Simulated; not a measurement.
Task: Valence configurations of Ra I (all share [Rn]). Method: scalar-relativistic Kohn-Sham, PBE, spin-polarised, spherical densities, finite nucleus; open shells are filled with parallel spins first (spin-orbit coupling, left out, can overturn this in heavy ions); Fermi nuclear charge, rms radius 5.7211 fm; computed with a radial shooting solver on a logarithmic mesh with Libxc functionals. Order these by energy: 5f2; 7s2; 5f1 7s0.5 7p0.5; 7p2; 6d0.5 7s1.5; 7s1 7p1; 5f1 7s1; 5f1 7p1; 6d1 7s1.

Result: From the lowest, in eV above it: 7s2 0.000; 6d0.5 7s1.5 0.878; 6d1 7s1 1.556; 7s1 7p1 1.961; 5f1 7s1 4.215; 7p2 4.411; 5f1 7s0.5 7p0.5 5.642; 5f1 7p1 6.971; 5f2 9.420. NIST lists [Rn] 7s2 as the ground configuration; this level of theory agrees among the configurations tried. The energies are those of spherical high-spin densities, not of single terms. No valid solution was reached for [Rn] 5f0.5 7s1.5.

Run times: 10 timed runs behind this (1 unconverged or failed) lasted 0.25 to 2.5 s of wall time each (median 0.32 s), on one thread (processor not recorded).
